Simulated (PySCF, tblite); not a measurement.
Structures optimised with GFN2-xTB, isolated species. One conformer each, none proved a minimum here. Atom numbers follow the mapped SMILES. Open shells are treated by occupation alone.

Question: Rank these C–O bonds from shortest to longest.
A. C4–O5 in `[H]/[C:1]=[CH:2]\[CH2:3][CH2:4][OH:5]` (doublet state) with C1–C2–C3–C4 -106°, C2–C3–C4–O5 66°, C3–C4–O5–H -51°
B. C8–O9 in `[N:1]#[C:2][CH:3]1[C:4](=[O:5])[CH2:6][CH2:7][C:8]1=[O:9]` with C2–C3–C4–O5 89°, C3–C4–C6–C7 -15°, C4–C6–C7–C8 1°, C6–C7–C8–O9 -166°
C. C5–O6 in `[CH2:1]=[CH:2][CH2:3]/[CH:4]=[CH:5]\[O-:6]` (charge -1) with C1–C2–C3–C4 108°, C2–C3–C4–C5 112°
D. C4–O5 in `[O:1]=[C:2]1[O:3][C:4](=[O:5])[CH:6]1[CH:7]([F:8])[F:9]` with C4–C6–C7–F8 -176°

Answer: D (1.176 Å), B (1.194 Å), C (1.259 Å), A (1.404 Å).

- 1.176 Å: drawn double, anhydride carbonyl carbon to anhydride carbonyl oxygen
- 1.194 Å: drawn double, ketone carbonyl carbon to ketone oxygen
- 1.259 Å: drawn single in one of several resonance forms, vinylic carbon bearing oxygen to enolate oxygen
- 1.404 Å: drawn single, ends: carbon bonded to C, O and 2 H; oxygen bonded to C and H

Question: Rank these C–P bonds from shortest to longest.
A. P3–C4 in `[CH3:1][c:2]1[p:3][cH:4][s:5][c:6]1[C:7]#[N:8]`
B. P3–C4 in `[CH:1]#[C:2][PH:3][CH:4]1[CH2:5][CH2:6][CH2:7][CH2:8][CH2:9]1` with C2–P3–C4–C5 53°, P3–C4–C5–C6 180°, C4–C5–C6–C7 57°, C5–C6–C7–C8 -58°, C6–C7–C8–C9 58°
C. C4–P5 in `[CH3:1][C:2]1=[CH:3][CH2:4][PH2+:5][CH2:6]1` (charge +1)

Answer: A (1.707 Å), C (1.819 Å), B (1.877 Å).

- 1.707 Å: aromatic, ends: phosphorus bonded to 2 C; aromatic CH next to a ring sulfur, in a 5-membered ring
- 1.819 Å: drawn single, sp3 carbon bound to phosphorus to phosphonium phosphorus, in a 5-membered ring
- 1.877 Å: drawn single, phosphine phosphorus to sp3 carbon bound to phosphorus

These are computed values.

Cost, on one thread of Intel Xeon 6975P-C or Intel Xeon at 2.5 GHz (where recorded): GFN2-xTB geometry optimisation in tblite, 1.5 s. Some hosts were shared with other jobs, which can slow a run.
